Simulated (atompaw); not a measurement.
PBE PAW (atompaw) dataset for vanadium, scalar-relativistic all-electron reference.

atompaw 4.2.0.5 input, output lines left out:

```
V 23
GGA-PBE scalarrelativistic loggrid 1500 logderivrange -5 5 251
4 4 3 0 0 0
4 0 1
4 1 1
3 2 3
0 0 0
c
c
c
v
c
v
v
v
2
2.10 1.85 1.95 1.05
y
0.3
n
n
y
2.4
n
custom rrkj gramschmidtortho besselshape
3 1 troulliermartins
2.10
2.10
1.60
1.45
1.25
1.25
```

All-electron outer shells of the reference configuration (PBE, scalar-relativistic, ld1.x):

| shell | level (eV) | outermost node (bohr) | outermost maximum (bohr) |
| --- | --- | --- | --- |
| 2p | -504.53 | – | 0.21 |
| 3s | -71.66 | 0.38 | 0.82 |
| 3p | -45.46 | 0.35 | 0.84 |
| 3d | -6.50 | – | 0.90 |
| 4s | -5.53 | 1.17 | 2.72 |
| 4p | -2.10 | 1.30 | 3.54 |

Question: Does this generation succeed?

Answer: No. atompaw 4.2.0.5 stopped with "atompaw: The overlap operator has at least one negative eigenvalue!": the overlap operator built from these waves and projectors is not positive definite.

The atompaw run behind this lasted 7.5 s of wall time on one thread (processor not recorded).
